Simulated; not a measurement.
Results of a calculation; reference values are marked as such.
Numerical settings for the neptunium ion Np19+, [Xe] 4f14 5d6. Code: a radial shooting solver on a logarithmic mesh with Libxc functionals. Model: scalar-relativistic Kohn-Sham, SCAN, spin-polarised, spherical densities, finite nucleus; open shells are filled with parallel spins first (spin-orbit coupling, left out, can overturn this in heavy ions); meta-GGA in the generalised Kohn-Sham scheme; Fermi nuclear charge, rms radius 5.7436 fm. The defaults (mesh step 0.008 in ln r, mesh end at 40 bohr or more with all orbitals vanishing there, Anderson mixing 0.5 over 9 steps, a residual threshold with the energy settled to 1e-9 hartree or 1e-11 of itself, here a cap of 51 iterations) give E = -28633.289 hartree and 5d at -454.75 eV in 13 iterations. Run on one thread of a shared host, so times are rough (Arm Neoverse N1): 0.34 s of CPU time, 0.34 s wall, 13 iterations on 2189 mesh points. Changes against that run (0 stands for a change within the tolerance of the run):

setting                    iterations  converged  E (mhartree)  e(5d) (meV)  CPU (s)
mesh step in ln r 0.012            13        yes         +2.74       -0.984     0.23
mesh step in ln r 0.03             12        yes         -13.9        +59.7     0.11
mesh step in ln r 0.2               2         no      diverged            -     0.01
residual threshold 0.001           12        yes      +0.00126      -0.0991     0.32
residual threshold 1e-16           51         no             0      -0.0067     0.68
mixing 1                           11        yes             0     -0.00646      0.3
linear mixing, mixing 0.8          17        yes             0            0     0.42
linear mixing, mixing 0.2          51         no       +0.0167       -0.655      1.1
mixing history 20                  13        yes             0      -0.0533     0.34
iteration cap 3                     3         no          +882    -9.29e+03      0.1

Settings that end as converged yet miss the energy by more than 1 mhartree: mesh step in ln r 0.012 (+0.00274 hartree); mesh step in ln r 0.03 (-0.0139 hartree). A mesh that ends early acts as a hard wall.
